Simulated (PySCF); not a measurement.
**Spinor energies of Bk⁶¹⁺ (berkelium, charge +61)**

Start: [Kr]. Calculated with PySCF 2.14 in an even-tempered Gaussian basis (18 s from 4.7 bohr⁻², ratio 2.6; 16 p from 6.1 bohr⁻², ratio 2.6; 11 d from 6.1 bohr⁻², ratio 2.6; 5 f from 6.3 bohr⁻², ratio 2.8): generalised Hartree-Fock with the X2C-1e Hamiltonian and a Gaussian nucleus; spin-orbit coupling (SO) screened by Boettger's factors.

```
spinor shell  electrons  ε, screened SO (eV)  weight of nominal j (screened SO)  rms radius, screened SO (bohr)
       1s1/2          2            -135970.5                              1.000                          0.0140
       2s1/2          2             -29055.9                              1.000                          0.0569
       2p1/2          2             -28179.5                              1.000                          0.0474
       2p3/2          4             -23176.4                              1.000                          0.0576
       3s1/2          2             -10091.4                              1.000                           0.144
       3p1/2          2              -9703.8                              1.000                           0.136
       3p3/2          4              -8479.2                              1.000                           0.155
       3d3/2          4              -7897.1                              1.000                           0.133
       3d5/2          6              -7653.9                              1.000                           0.138
       4s1/2          2              -4795.2                              1.000                           0.290
       4p1/2          2              -4612.8                              1.000                           0.284
       4p3/2          4              -4202.7                              1.000                           0.311
```

```
   quantity   screened SO
E (hartree)  -29089.61448
        M_J             0
       ⟨J²⟩         0.000
       ⟨L²⟩         0.278
       ⟨S²⟩         0.278
```

Breit and QED terms are absent; they matter most for the inner s and p1/2 levels.

Densities and radii are taken from the X2C orbitals without a picture-change correction, which distorts them close to the nucleus.

Cost: the PySCF run behind this needed 22 s of wall time on one thread of Arm Neoverse V1. The host was shared with other jobs. Work shared with other runs, such as the integrals, isn't counted.
